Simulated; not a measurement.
The numbers below are computed, except where a source is named.
Cm8+, 88 electrons, occupied as [Hg] 5f5 6p3 (the NIST ground configuration). Level of theory: scalar-relativistic Kohn-Sham, PBE, spin-unpolarised, spherical densities, point nucleus (a radial shooting solver on a logarithmic mesh with Libxc functionals).

Radial electron density D(r) = 4 pi r^2 rho(r):

r (bohr)   D(r) (e/bohr)
0.000803           21.39
0.0009274          25.63
0.001071           30.58
0.001237           36.34
0.001429           42.95
0.00165            50.48
0.001905           58.92
0.0022             68.23
0.002541           78.31
0.002935           88.95
0.003389           99.85
0.003914           110.6
0.004521           120.6
0.005221           129.2
0.006029           135.8
0.006963           139.8
0.008042           140.7
0.009287           138.7
0.01073            134.3
0.01239            128.8
0.01431            124.2
0.01652            122.7
0.01908            126.5
0.02204            136.7
0.02545            152.2
0.02939            170.0
0.03394            184.7
0.0392             191.2
0.04527            186.7
0.0527             172.4
0.06086            157.7
0.07029            151.3
0.08118            158.2
0.09375            173.8
0.1083             185.0
0.125              179.4
0.1444             156.0
0.1668             128.9
0.1926             116.1
0.2224             122.5
0.2569             134.5
0.2967             132.5
0.3426             110.3
0.3957             79.52
0.457              56.45
0.5278             46.98
0.6095             44.81
0.7039             41.36
0.8129             33.98
0.9388             25.28
1.084              18.02
1.252              12.69
1.446              8.493
1.67               5.026
1.929              2.465
2.228             0.9580
2.572             0.2833
2.971            0.06065
3.431           0.008914
3.963          0.0008534

D(r) has 4 maxima, at r = 0.00785, 0.0398, 0.112, 0.274 bohr, and minima at 0.0161, 0.0703, 0.196 bohr, inside which lie 1.83, 10.79, 30.17 electrons.

The run behind this took 0.22 s of wall time on one thread (processor not recorded).
